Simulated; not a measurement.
Compare A (`C[S][GaH2]`) with its isomer B (`S[CH2][GaH2]`).

Program: an electronic-structure code. Geometries: PBE0-D4/def2-TZVP. ΔE: electronic, gas phase. CBS: MP2 limit from def2 TZ/QZ plus the TZ coupled-cluster correction, frozen cores. DFT in def2-TZVPP. For Ga outer-core shells are correlated without core-valence functions, which leaves a few kJ/mol of doubt a bond. Scalar relativity is left out up to krypton. One conformer a species, not always the lowest. Close contacts that the SMILES don't draw, and that count in the energies: Ga···S 2.62 Å in `S[CH2][GaH2]`.

A:

```xyz
8

C    -0.466   -0.886    0.959
S     0.480   -1.011   -0.588
Ga    0.623    1.063   -1.258
H    -1.378   -1.475    0.864
H    -0.728    0.147    1.184
H     0.135   -1.289    1.774
H    -0.059    2.136   -0.346
H     1.392    1.316   -2.590
```

B:

Z-matrix (Å, degrees):
```
C
Ga 1 1.974
S 1 1.841 2 86.7
H 1 1.086 2 123.6 3 -112.7
H 1 1.089 2 115.8 3 105.7
H 2 1.566 1 117.0 3 84.2
H 2 1.562 1 117.8 3 -90.7
H 3 1.343 1 97.2 2 -79.3
```

**Question.** Which isomer does CCSD(T)/CBS put lower? Give the gap. (An estimate is asked.)

**Answer.** Computed: A, by 96.6 kJ/mol.

**Question.** Give E(B) − E(A) in kJ/mol with r2SCAN-D4, BLYP-D4, PBE-D4, PBE0-D4, ωB97M-V, HF/def2-TZVPP, CCSD(T)/def2-TZVPP. (An estimate is asked.)

**Answer.** The calculation gave: r2SCAN-D4 98.8, BLYP-D4 102.2, PBE-D4 97.1, PBE0-D4 100.0, ωB97M-V 97.9, HF/def2-TZVPP 118.2, CCSD(T)/def2-TZVPP 95.6. None reverses the order clearly.

Largest T1 diagnostic: 0.013.

From BLYP to BHLYP (50 % exact exchange), in def2-TZVPP and without D4, E(B) − E(A) moves by +4.6 kJ/mol. Leaving LDA and LC-ωPBE aside and taking each functional with its dispersion term where it has one, the values, not all of them listed here, spread over 10.7 kJ/mol, from PBE-D4 to BHLYP-D4. LDA lies −9.0 kJ/mol from PBE without D4.

Wall times of runs on species here (8 atoms): BLYP-D4/def2-TZVPP single point (2 runs), 2.1 to 5 s each; PBE0-D4/def2-TZVPP single point (2 runs), 3.3 to 5.5 s each; wB97M-V/def2-TZVPP single point (2 runs), 13 to 19 s each; PBE0-D4/def2-TZVP vibrational analysis, 93 s. They ran on 2 threads of Arm Neoverse V2 (where recorded). Some hosts were shared, so the times are rough. The program was a development build.
